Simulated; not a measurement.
Kinetic energies: the exact non-interacting value of the Kohn-Sham orbitals and orbital-free approximations, as 100 (|E| - |E exact|)/|E exact|, negative where the magnitude is too small. Species: Rn [Rn]; Bh [Rn] 5f14 6d5 7s2. All-electron calculation, non-relativistic Kohn-Sham, LDA (Slater exchange, Perdew-Wang correlation), spin-polarised, spherical densities, point nucleus. Program: a radial shooting solver on a logarithmic mesh with Libxc functionals. Every spin shell is full or empty, so the densities are truly spherical. Functionals are evaluated on that one density, not self-consistently.

\begin{tabular}{lrr}
functional & Rn & Bh \\ \hline
exact (hartree) & 21854.7 & 36718.8 \\
Thomas-Fermi & -4.50 & -4.19 \\
von Weizsacker & -65.48 & -67.93 \\
TF + vW & +30.03 & +27.88 \\
TF + vW/9 & -0.66 & -0.63 \\
TF + vW/5 & +2.41 & +2.22 \\
LC94 & +0.03 & +0.04 \\
APBEK & +0.06 & +0.05 \\
revAPBEK & +0.19 & +0.17 \\
Perdew 92 & -0.65 & -0.62 \\
Thakkar & -0.79 & -0.85 \\
Pearson & -0.80 & -0.75 \\
PG1 & +12.06 & +11.09 \\
DePristo-Kress & -0.19 & -0.20 \\
Ernzerhof & -0.46 & -0.45 \\
\end{tabular}

Run times: of two timed runs behind this, the shorter took 0.31 s of wall time and the longer 0.39 s, on one thread (processor not recorded).
